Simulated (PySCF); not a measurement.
# [AcH2]+ at several levels of theory

Computed with PySCF 2.14.0 (density fitting, no spin-orbit coupling) at the geometry relaxed with PBE0:

```xyz
3
[AcH2]+ (singlet)
Ac    0.0000    0.0000   -0.2354
H     1.6385    0.0000    1.0649
H    -1.6385    0.0000    1.0649
```

```
level                                          basis    state  HOMO (eV)  gap (eV)  charge on Ac1 (e)  population of f-type functions on Ac1 (core shells left out)  dipole about the centre of mass (D)  largest force component (eV/Å)
 PBE0   Ac Stuttgart RSC 1997 with ECP60, H def2-SVP  singlet     -11.82      4.68               1.17                                                          0.13                                 4.86                            0.00
 PBE0  Ac Stuttgart RSC 1997 with ECP60, H def2-TZVP  singlet     -11.83      4.69               1.17                                                          0.14                                 4.87                            0.01
```

Charges are Mulliken's, which hang on the basis. The relaxation used the grid (50, 194), these runs (75, 302) or, all-electron (x2c bases, spin-free X2C Hamiltonian), (99, 590).

Q: A further run in the first row's basis gives HOMO (eV) -10.64, gap (eV) 2.63, charge on Ac1 (e) 1.09, population of f-type functions on Ac1 (core shells left out) 0.13, dipole about the centre of mass (D) 4.45, largest force component (eV/Å) 0.35. Which level was it?
A. TPSS
B. BLYP

A: B. The others give HOMO -10.88 eV (TPSS).

In the first row's basis the gap widens with exact exchange: 2.6 to 3.1 eV for BLYP, TPSS (none); 4.7 eV for PBE0 (a fixed share).

Timing: 4 timed runs behind this (inputs of 3 atoms) took 3.7 to 7.7 s of wall time each, on 2 threads of Intel Xeon 6975P-C (Granite Rapids). The hosts were shared, so the times are rough.
